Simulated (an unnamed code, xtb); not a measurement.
PBE against PBE0 for GeH3O3 (SMILES [OH][Ge]([OH])[OH]), multiplicity 2. Each level is taken at its own relaxed geometries (xtb for GFN2-xTB; the unnamed code for the rest; where no basis is named, def2-TZVP; DFT functionals carry a dispersion term only where D3 is named).

The structure compared is the lowest at PBE0 among those that both levels reach and that pass the checks made (modes over 15 cm⁻¹, clear bonding, no singlet with degenerate open orbitals and, where defined, T1 under 0.022 for singlets or 0.03 for open shells and <S²> within 0.1 of the pure value). Its geometry at PBE:

```xyz
7

O     -1.0873    -0.9920    -0.8119
Ge    -0.1977    -0.0797     0.4724
O     -0.2484     1.6620    -0.0147
O      1.5338    -0.5904     0.3516
H     -1.9836    -0.6304    -0.9351
H      0.3694     2.1896     0.5230
H      1.6139    -1.5593     0.4145
```
Charge 0, spin multiplicity 2.

```json
[
 {"quantity": "mean O–Ge bond (Å)", "GFN2-xTB": "1.799", "PBE": "1.809", "PBE0": "___"},
 {"quantity": "mean O–H bond (Å)", "GFN2-xTB": "0.955", "PBE": "0.974", "PBE0": "___"},
 {"quantity": "highest mode (cm⁻¹)", "GFN2-xTB": "3654", "PBE": "3704", "PBE0": "___"},
 {"quantity": "harmonic zero-point energy (kcal/mol)", "GFN2-xTB": "22.74", "PBE": "23.91", "PBE0": "___"}
]
```

Question: Estimate the withheld PBE0 values from the levels shown.

Answer: 
- mean O–Ge bond (Å), PBE0: 1.778
- mean O–H bond (Å), PBE0: 0.962
- highest mode (cm⁻¹), PBE0: 3878
- harmonic zero-point energy (kcal/mol), PBE0: 24.94

PBE − PBE0: mean O–Ge bond (Å) +0.031; mean O–H bond (Å) +0.012; highest mode (cm⁻¹) -174; harmonic zero-point energy (kcal/mol) -1.03.

The ab initio and DFT runs are unrestricted. Only some starts were tried; other isomers or loose complexes may lie lower. Modes are matched by rank, not by symmetry. 

PBE0 is itself an approximate functional, so these are differences between two approximations. Differences are taken before rounding.
Like structures have the same bonds, angles within 12° and torsions within 30°; open shells and d-metal species must also agree within 0.045 Å and 12 % in the top mode, and such a diatomic may not be both longer by over 0.015 Å and stiffer by over 3 % at one level, to screen out the grossest mismatches of electronic state.
GFN2-xTB: This xTB method has no spin polarisation; the multiplicity only sets the occupations.
Bonds are judged by distance (1.2 times the sum of covalent radii, 1.32 for bridging hydrogen, 1.5 where pieces are held stiffly; atoms across a flat four-ring of two O, N, S or halogen bridges, and doubly bridged s-block atoms, are not joined).
